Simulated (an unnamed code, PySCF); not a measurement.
This unnamed-code input computes a B3LYP/def2-TZVPD energy:

Unnamed-code input:
```yaml
crystal:
  periodic: [false, false, false]
  atoms:
    - {symbol: Sn, position_ang: [0.00019442, -0.00062559, -0.09401605]}
    - {symbol: H, position_ang: [0.38164480, 0.04040989, 2.35103559]}
    - {symbol: H, position_ang: [-0.39136591, -0.00913060, 2.34976667]}
basis:
  gaussian:
    orbitals: def2-TZVPD
hamiltonian:
  xc: {name: B3LYP}
total_charge: 2
output: {forces: true}
```

Problem. Write an input for the same energy in PySCF and say what it gives.

Solution. 
```python
from pyscf import gto, scf, dft

mol = gto.M(
    atom='''
    Sn    0.00019442   -0.00062559   -0.09401605
    H     0.38164480    0.04040989    2.35103559
    H    -0.39136591   -0.00913060    2.34976667
    ''',
    basis='def2-tzvpd',
    ecp='def2-tzvp',
    charge=2,
    spin=0,
    verbose=4,
)

mf = dft.RKS(mol, xc='b3lyp').density_fit(auxbasis='def2-universal-jkfit')
mf.grids.level = 3
mf.conv_tol = 1e-9
mf.max_cycle = 100
mf.max_memory = 1500
mf.kernel()
if not mf.converged:
    mf = mf.newton()
    mf.kernel(mf.make_rdm1())
mf.analyze()
```
It gives -214.73659 Eh, and the unnamed code -214.73655 Eh, a difference of 0.04 mEh, from the treatment of integrals and grids.
